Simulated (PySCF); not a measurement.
Se(OMe)(SeH) (CH4OSe2), SMILES CO[Se][SeH].

Coordinates come from a PBE0-D3(BJ)/def2-SVP optimisation. The structure was generated by enumeration, and PubChem lists no compound with its InChIKey, so it may never have been made. The values are those of a single conformer.

Two levels are set side by side: TDDFT-PBE/def2-SVPD (PySCF) and TDDFT-CAM-B3LYP/def2-SVPD (PySCF). Vertical, same geometry. The lowest singlet is HOMO→LUMO 97 % with PBE and HOMO→LUMO 86 % with the other functional; states are paired by order. Differences are taken from unrounded values.

| quantity | TDDFT-CAM-B3LYP |
|---|---|
| lowest singlet excitation (eV) | 3.94 |
| lowest triplet excitation (TDA) (eV) | 3.32 |
| first bright state (f over 0.05) (eV) | 6.36 |
| its oscillator strength | 0.23 |

What does TDDFT-PBE give, and how far is it from TDDFT-CAM-B3LYP? (Estimate from the structure and the level; the computed values follow.)


```tsv
quantity	TDDFT-PBE	TDDFT-PBE minus TDDFT-CAM-B3LYP
lowest singlet excitation (eV)	3.59	-0.36
lowest triplet excitation (TDA) (eV)	3.03	-0.30
first bright state (f over 0.05) (eV)	5.21	-1.15
its oscillator strength	0.12	-0.11
```

Functionals without exact exchange tend to place singlet excitations lower, as here. Differences between two approximate levels are no errors against the true value.

Rough cost on one machine, each run with all the roots and properties that it gave: TDDFT-CAM-B3LYP against TDDFT-PBE about 8 times.
